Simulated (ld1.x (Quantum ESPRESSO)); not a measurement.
**Transferability test, PAW potential for Sb (Z = 51)**

- Element: antimony (Sb)
- Generator: ld1.x (Quantum ESPRESSO) 7.5
- Type: PAW
- Functional: LDA (PZ)
- Relativity: scalar-relativistic
- Frozen core: [Kr]
- Valence charge: 15
- Reference configuration: 4d10 5s2 5p3
- Partial waves: 5s (bound): rcut 1.30, rcutus 1.80 bohr; 5s channel at -0.55 Ry: rcut 1.30, rcutus 1.80 bohr; 5p (bound): rcut 1.60, rcutus 1.90 bohr; 5p channel at 1.4 Ry: rcut 1.60, rcutus 1.90 bohr; 4d (bound): rcut 1.05, rcutus 1.30 bohr; 4d channel at 2.5 Ry: rcut 1.05, rcutus 1.30 bohr
- Local potential: all-electron potential smoothed inside 1.55 bohr (lloc = -1)
- Core correction: a·sin(br)/r model core inside 0.70 bohr
- Augmentation charge: BESSEL, radius 0.90 bohr

Energies are relative to the spin-unpolarised reference configuration 4d10 5s2 5p3; without spin polarisation the order of configurations can differ from experiment. Not all tests gave a result: test run stopped at test 8 of 9 (negative rho).

```tsv
valence configuration	charge	ΔE all-electron (eV)	error AE − PS (meV)
4d10 5s2 5p2	+1	8.521	-4.0
4d10 5s2 5p1	+2	24.774	-9.4
4d10 5s2 5p0	+3	49.559	-15
4d9 5s2 5p4	0	31.004	-148
4d10 5s1 5p3	+1	17.339	-11
4d10 5s2 5p2.5	+0.5	3.355	-1.5
4d9 5s2 5p3	+1	40.796	-155
```

Levels in the configuration 4d9 5s2 5p4:

| level | all-electron (eV) | pseudo (eV) |
| --- | --- | --- |
| 4d | -39.532 | -39.789 |
| 5s | -14.946 | -14.973 |
| 5p | -6.055 | -6.057 |

Note: ghost states, extra bound levels that the all-electron valence spectrum of the same l lacks: s at -63.3 eV, p at -3.9 eV. A true bound ghost makes a file unfit for plane-wave use.

Cost: the calculation behind this took 2.6 s of wall time on one thread (processor not recorded).
